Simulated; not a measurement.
Level of theory: PBE-D3(BJ)/def2-SVP run with an electronic-structure code. No frequencies were computed at this level.

Input:
```yaml
crystal:
  periodic: [false, false, false]
  atoms:
    - { symbol: Si, position_ang: [1.094114, -0.069486, 0.307939] }
    - { symbol: Si, position_ang: [-1.137266, 2.080305, 0.280223] }
    - { symbol: Si, position_ang: [-3.294906, -0.106609, 0.409499] }
    - { symbol: Si, position_ang: [-1.094812, -2.256719, 0.416671] }
    - { symbol: Si, position_ang: [0.977045, -0.167255, -2.772936] }
    - { symbol: Si, position_ang: [-1.221827, 1.988566, -2.790049] }
    - { symbol: Si, position_ang: [-3.377085, -0.204477, -2.665042] }
    - { symbol: Si, position_ang: [-1.181571, -2.359892, -2.653953] }
    - { symbol: O, position_ang: [0.212725, 1.259049, 0.609416] }
    - { symbol: O, position_ang: [0.24163, -1.395021, 0.696267] }
    - { symbol: O, position_ang: [1.524684, -0.116666, -1.255115] }
    - { symbol: O, position_ang: [-2.455592, 1.243786, 0.693886] }
    - { symbol: O, position_ang: [-1.189455, 2.531922, -1.269454] }
    - { symbol: O, position_ang: [-2.427261, -1.418543, 0.777285] }
    - { symbol: O, position_ang: [-3.82804, -0.160501, -1.114449] }
    - { symbol: O, position_ang: [-1.138116, -2.804739, -1.101849] }
    - { symbol: O, position_ang: [0.112482, 1.147139, -3.136854] }
    - { symbol: O, position_ang: [0.136367, -1.516911, -3.054849] }
    - { symbol: O, position_ang: [-2.556199, 1.124486, -3.07667] }
    - { symbol: O, position_ang: [-2.532089, -1.541407, -2.993794] }
    - { symbol: H, position_ang: [-1.118547, 3.28037, 1.081691] }
    - { symbol: H, position_ang: [-4.45059, -0.0918, 1.272991] }
    - { symbol: H, position_ang: [-1.055965, -3.404592, 1.290735] }
    - { symbol: H, position_ang: [2.128637, -0.183869, -3.642053] }
    - { symbol: H, position_ang: [-1.253439, 3.137037, -3.662644] }
    - { symbol: H, position_ang: [-4.576691, -0.240247, -3.465642] }
    - { symbol: H, position_ang: [-1.191463, -3.561856, -3.451841] }
    - { symbol: C, position_ang: [2.643076, -0.015457, 1.383836] }
    - { symbol: C, position_ang: [2.310101, 0.086051, 2.878162] }
    - { symbol: C, position_ang: [3.555232, 0.122171, 3.705592] }
    - { symbol: C, position_ang: [3.906502, 1.12277, 4.491186] }
    - { symbol: H, position_ang: [3.262936, 0.836979, 1.105739] }
    - { symbol: H, position_ang: [3.247438, -0.90686, 1.215257] }
    - { symbol: H, position_ang: [1.714913, 0.981778, 3.056357] }
    - { symbol: H, position_ang: [1.709987, -0.781737, 3.161275] }
    - { symbol: H, position_ang: [4.195156, -0.74613, 3.612054] }
    - { symbol: H, position_ang: [4.818474, 1.109754, 5.063735] }
    - { symbol: H, position_ang: [3.288713, 1.999312, 4.598098] }
basis:
  gaussian: { orbitals: def2-svp }
hamiltonian:
  xc: pbe
  dispersion: d3bj
relax:
  max_steps: 150
  f_tol: 0.02
scf:
  lower_state_search: "off"
```

Output:

```
Functional definition: PBE
these checks for a lower state are left out or cut short: stability, starts, cluster_reference, orbital_swaps, neighbouring_geometries, increment
4728 factors; their error is unknown
mean field evaluation 1: about -91824.0033 eV, gradient 1.9e2 eV
mean field evaluation 2: about -91697.2107 eV, gradient 3.2e2 eV
mean field evaluation 4: about -91885.0717 eV, gradient 1.7e1 eV
mean field evaluation 8: about -91885.7509 eV, gradient 3.2e-1 eV
mean field evaluation 16: about -91885.4091 eV, gradient 8.0e-3 eV
mean field -91885.40910595 eV, -3376.7265024764 hartree, gradient 5.9e-6 eV, S^2 0.000000; 0 other end points of the search recorded, 0 dependent functions left out
reference -91885.40917990 eV, -3376.7265051942 hartree; 123, 123 occupied and 315, 315 virtual orbitals, 4728 factors
relax step   1: F+E_penalty+E_count = -91887.23014898 eV  Δ(F+E_penalty+E_count) = +0.000e0 eV  max|allowed force component| = 2.390e0 eV/Å  Δτ_max = 0.0000 Å  (23 SCF iters, accepted)
these checks for a lower state are left out or cut short: stability, starts, cluster_reference, orbital_swaps, neighbouring_geometries, increment
4728 factors; their error is unknown
mean field evaluation 32: about -91886.4780 eV, gradient 2.0e-3 eV
mean field -91886.47797922 eV, -3376.7657828445 hartree, gradient 1.1e-6 eV, S^2 0.000000; 0 other end points of the search recorded, 0 dependent functions left out
reference -91886.47805420 eV, -3376.7657856002 hartree; 123, 123 occupied and 315, 315 virtual orbitals, 4728 factors
relax step   2: F+E_penalty+E_count = -91888.25206029 eV  Δ(F+E_penalty+E_count) = -1.022e0 eV  max|allowed force component| = 1.235e0 eV/Å  Δτ_max = 0.0824 Å  (22 SCF iters, accepted)
these checks for a lower state are left out or cut short: stability, starts, cluster_reference, orbital_swaps, neighbouring_geometries, increment
4728 factors; their error is unknown
mean field -91886.81950202 eV, -3376.7783335760 hartree, gradient 1.0e-6 eV, S^2 0.000000; 0 other end points of the search recorded, 0 dependent functions left out
reference -91886.81957763 eV, -3376.7783363546 hartree; 123, 123 occupied and 315, 315 virtual orbitals, 4728 factors
relax step   3: F+E_penalty+E_count = -91888.54987515 eV  Δ(F+E_penalty+E_count) = -2.978e-1 eV  max|allowed force component| = 2.668e-1 eV/Å  Δτ_max = 0.1188 Å  (21 SCF iters, accepted)
these checks for a lower state are left out or cut short: stability, starts, cluster_reference, orbital_swaps, neighbouring_geometries, increment
4728 factors; their error is unknown
mean field -91886.82033364 eV, -3376.7783641373 hartree, gradient 1.1e-6 eV, S^2 0.000000; 0 other end points of the search recorded, 0 dependent functions left out
reference -91886.82040927 eV, -3376.7783669170 hartree; 123, 123 occupied and 315, 315 virtual orbitals, 4728 factors
relax step   4: F+E_penalty+E_count = -91888.54693123 eV  Δ(F+E_penalty+E_count) = +2.944e-3 eV  max|allowed force component| = 2.617e-1 eV/Å  Δτ_max = 0.2000 Å  (20 SCF iters, rejected (line search))
these checks for a lower state are left out or cut short: stability, starts, cluster_reference, orbital_swaps, neighbouring_geometries, increment
4728 factors; their error is unknown
mean field -91886.82977464 eV, -3376.7787110877 hartree, gradient 1.2e-6 eV, S^2 0.000000; 0 other end points of the search recorded, 0 dependent functions left out
reference -91886.82985028 eV, -3376.7787138674 hartree; 123, 123 occupied and 315, 315 virtual orbitals, 4728 factors
relax step   5: F+E_penalty+E_count = -91888.55781655 eV  Δ(F+E_penalty+E_count) = -7.941e-3 eV  max|allowed force component| = 2.697e-1 eV/Å  Δτ_max = 0.0537 Å  (21 SCF iters, accepted)
these checks for a lower state are left out or cut short: stability, starts, cluster_reference, orbital_swaps, neighbouring_geometries, increment
4728 factors; their error is unknown
mean field -91886.82573641 eV, -3376.7785626855 hartree, gradient 1.2e-6 eV, S^2 0.000000; 0 other end points of the search recorded, 0 dependent functions left out
reference -91886.82581204 eV, -3376.7785654651 hartree; 123, 123 occupied and 315, 315 virtual orbitals, 4728 factors
relax step   6: F+E_penalty+E_count = -91888.55412498 eV  Δ(F+E_penalty+E_count) = +3.692e-3 eV  max|allowed force component| = 1.609e-1 eV/Å  Δτ_max = 0.1000 Å  (21 SCF iters, rejected (line search))
these checks for a lower state are left out or cut short: stability, starts, cluster_reference, orbital_swaps, neighbouring_geometries, increment
4728 factors; their error is unknown
mean field evaluation 64: about -91887.1646 eV, gradient 1.7e-2 eV
mean field -91886.82835987 eV, -3376.7786590959 hartree, gradient 1.2e-6 eV, S^2 0.000000; 0 other end points of the search recorded, 0 dependent functions left out
reference -91886.82843563 eV, -3376.7786618800 hartree; 123, 123 occupied and 315, 315 virtual orbitals, 4728 factors
relax step   7: F+E_penalty+E_count = -91888.55685392 eV  Δ(F+E_penalty+E_count) = +9.626e-4 eV  max|allowed force component| = 2.920e-1 eV/Å  Δτ_max = 0.0500 Å  (21 SCF iters, rejected (line search))
these checks for a lower state are left out or cut short: stability, starts, cluster_reference, orbital_swaps, neighbouring_geometries, increment
4728 factors; their error is unknown
mean field -91886.83295361 eV, -3376.7788279128 hartree, gradient 1.2e-6 eV, S^2 0.000000; 0 other end points of the search recorded, 0 dependent functions left out
reference -91886.83302924 eV, -3376.7788306921 hartree; 123, 123 occupied and 315, 315 virtual orbitals, 4728 factors
relax step   8: F+E_penalty+E_count = -91888.56145546 eV  Δ(F+E_penalty+E_count) = -3.639e-3 eV  max|allowed force component| = 1.227e-1 eV/Å  Δτ_max = 0.0250 Å  (22 SCF iters, accepted)
these checks for a lower state are left out or cut short: stability, starts, cluster_reference, orbital_swaps, neighbouring_geometries, increment
4728 factors; their error is unknown
mean field -91886.83333598 eV, -3376.7788419647 hartree, gradient 1.2e-6 eV, S^2 0.000000; 0 other end points of the search recorded, 0 dependent functions left out
reference -91886.83341162 eV, -3376.7788447445 hartree; 123, 123 occupied and 315, 315 virtual orbitals, 4728 factors
relax step   9: F+E_penalty+E_count = -91888.56220288 eV  Δ(F+E_penalty+E_count) = -7.474e-4 eV  max|allowed force component| = 1.412e-2 eV/Å  Δτ_max = 0.0172 Å  (22 SCF iters, accepted)
Total energy: -91888.56227853 eV, -3376.8423794314 hartree
Atom 0 at     1.152636    -0.064415     0.334218 Å, force    -0.002520     0.002053     0.000697 eV/Å
Atom 1 at    -1.145248     2.167566     0.317973 Å, force     0.000111     0.005791     0.001782 eV/Å
Atom 2 at    -3.377521    -0.103355     0.460171 Å, force    -0.006468     0.000162     0.006019 eV/Å
Atom 3 at    -1.099576    -2.334721     0.469212 Å, force     0.000310    -0.004198     0.003600 eV/Å
Atom 4 at     1.043264    -0.171546    -2.852607 Å, force     0.005104    -0.000452    -0.005313 eV/Å
Atom 5 at    -1.236376     2.063409    -2.864795 Å, force    -0.000117     0.006965    -0.005519 eV/Å
Atom 6 at    -3.467787    -0.211324    -2.727159 Å, force    -0.006910    -0.000002    -0.004832 eV/Å
Atom 7 at    -1.192283    -2.445284    -2.714919 Å, force     0.000313    -0.006898    -0.005190 eV/Å
Atom 8 at     0.227939     1.292057     0.623648 Å, force     0.000835     0.001739     0.000536 eV/Å
Atom 9 at     0.258482    -1.418147     0.719441 Å, force     0.001410    -0.002581     0.002411 eV/Å
Atom 10 at     1.563310    -0.116716    -1.278599 Å, force     0.002974    -0.000270     0.002516 eV/Å
Atom 11 at    -2.488517     1.275205     0.716716 Å, force    -0.000344    -0.000442    -0.001343 eV/Å
Atom 12 at    -1.203613     2.584997    -1.288972 Å, force    -0.002397    -0.000449     0.000539 eV/Å
Atom 13 at    -2.458514    -1.441604     0.808134 Å, force     0.000060     0.000867    -0.000855 eV/Å
Atom 14 at    -3.883779    -0.162288    -1.120452 Å, force     0.003512    -0.000306    -0.000310 eV/Å
Atom 15 at    -1.148302    -2.856867    -1.107054 Å, force    -0.001745     0.001795     0.000297 eV/Å
Atom 16 at     0.122690     1.168244    -3.193493 Å, force    -0.001120    -0.001308     0.002446 eV/Å
Atom 17 at     0.148479    -1.547808    -3.106306 Å, force    -0.001132     0.001048     0.000463 eV/Å
Atom 18 at    -2.594123     1.143294    -3.125440 Å, force     0.001194    -0.001599     0.000612 eV/Å
Atom 19 at    -2.568412    -1.572619    -3.035644 Å, force     0.000746     0.001421     0.000416 eV/Å
Atom 20 at    -1.128383     3.401949     1.135458 Å, force    -0.000526    -0.001158    -0.001311 eV/Å
Atom 21 at    -4.562573    -0.086536     1.346818 Å, force     0.001447    -0.000040    -0.001189 eV/Å
Atom 22 at    -1.063083    -3.513249     1.364829 Å, force     0.000283     0.001852    -0.000635 eV/Å
Atom 23 at     2.219737    -0.189379    -3.751151 Å, force    -0.001026     0.000027     0.001598 eV/Å
Atom 24 at    -1.270025     3.239651    -3.762616 Å, force     0.000073    -0.001706     0.000880 eV/Å
Atom 25 at    -4.700544    -0.249975    -3.545305 Å, force     0.001562    -0.000373     0.000851 eV/Å
Atom 26 at    -1.202829    -3.680515    -3.530335 Å, force     0.000485     0.001427     0.001495 eV/Å
Atom 27 at     2.674289    -0.008459     1.396051 Å, force     0.005586    -0.002029     0.006495 eV/Å
Atom 28 at     2.357435     0.084196     2.905043 Å, force    -0.000950     0.001881    -0.009358 eV/Å
Atom 29 at     3.594303     0.123346     3.757924 Å, force     0.000543    -0.014104    -0.001737 eV/Å
Atom 30 at     3.943279     1.130297     4.576454 Å, force     0.012101     0.010817     0.011654 eV/Å
Atom 31 at     3.290570     0.859161     1.076441 Å, force    -0.004254    -0.003639     0.000911 eV/Å
Atom 32 at     3.279050    -0.915116     1.175402 Å, force    -0.001221     0.005089    -0.001828 eV/Å
Atom 33 at     1.735090     0.982408     3.102821 Å, force    -0.000287     0.001960     0.001188 eV/Å
Atom 34 at     1.737564    -0.795662     3.190639 Å, force     0.003531     0.000570     0.001945 eV/Å
Atom 35 at     4.263205    -0.754250     3.672514 Å, force     0.001961     0.001025    -0.000393 eV/Å
Atom 36 at     4.871727     1.099231     5.168485 Å, force    -0.014118    -0.001253    -0.007424 eV/Å
Atom 37 at     3.307735     2.025522     4.687157 Å, force     0.000990    -0.003685    -0.002110 eV/Å
Dipole moment:     0.148289    -0.021124     0.073333 e Å
Checks for a lower state left out: stability, starts, cluster_reference, orbital_swaps, neighbouring_geometries, increment
```

Cost: about 7 core-minutes (a rough figure).
